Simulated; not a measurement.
Total energies of C₂H₆SSi, SMILES `CC1[SiH2]S1`.

```xyz
10

C     1.2164   -0.1944   -0.6345
C     0.2540    0.3811    0.3710
Si   -1.5036   -0.1610    0.5134
S    -0.9289    1.6807   -0.2807
H     0.6960   -0.5481   -1.5268
H     1.7569   -1.0392   -0.1970
H     1.9525    0.5496   -0.9507
H     0.7259    0.7328    1.2863
H    -2.1761   -0.1945    1.8314
H    -1.9931   -1.2069   -0.4124
```

Total charge 0; spin multiplicity 1. The geometry is a stationary point of PBE0-D4/def2-TZVP. Basis def2-TZVPP.

RPA on PBE orbitals: Hartree–Fock energy of these orbitals -765.68957 Eh, correlation -1.10475 Eh (frozen core).

| functional | energy without D4 (Eh) | D4 term (kJ/mol) |
| --- | --- | --- |
| r2SCAN | -767.45413 | -5.3 |
| r2SCAN0 | -767.43943 | -6.2 |

Q: Give the same for LDA (SPW92), PBE, revPBE, BLYP, B97M-V, PBE0, B3LYP, r2SCANh, HSE06 (plane-wave form), BHLYP, CAM-B3LYP, LC-ωPBE, ωB97X-V, ωB97M-V, B2PLYP, PBE-QIDH. (An estimate is asked.)

A: The calculation gave: 
```tsv
functional	energy without D4 (Eh)	D4 term (kJ/mol)
LDA (SPW92)	-764.26799	–
PBE	-767.12315	-22.5
revPBE	-767.40077	-67.8
BLYP	-767.50018	-49.8
B97M-V	-767.38717	–
PBE0	-767.19836	-18.9
B3LYP	-767.59775	-36.6
r2SCANh	-767.44788	-5.6
HSE06 (plane-wave form)	-767.17933	-17.6
BHLYP	-767.49953	-28.5
CAM-B3LYP	-767.52071	-19.2
LC-ωPBE	-767.29967	–
ωB97X-V	-767.42814	–
ωB97M-V	-767.46568	–
B2PLYP	-767.23028	–
PBE-QIDH	-767.01631	–
```

B3LYP takes the VWN-RPA correlation (the form of Gaussian; ORCA's B3LYP/G). HSE06 is the plane-wave form, built on full-range PBE exchange. The double hybrids freeze the cores in their second-order part.

LC-ωPBE has ω = 0.4 bohr⁻¹.

Wall-clock times of runs on this molecule (10 atoms): LC-wPBE/def2-TZVPP single point, 3.8 s; PBE0-D4/def2-TZVPP single point, 4.4 s; wB97X-V/def2-TZVPP single point, 12 s; wB97M-V/def2-TZVPP single point, 17 s; PBE0-D4/def2-TZVP relaxation, 35 s; PBE0-D4/def2-TZVP vibrational analysis, 3.2 min. They ran on 2 threads of Arm Neoverse V1. The hosts were shared with other jobs. The program was a development build.
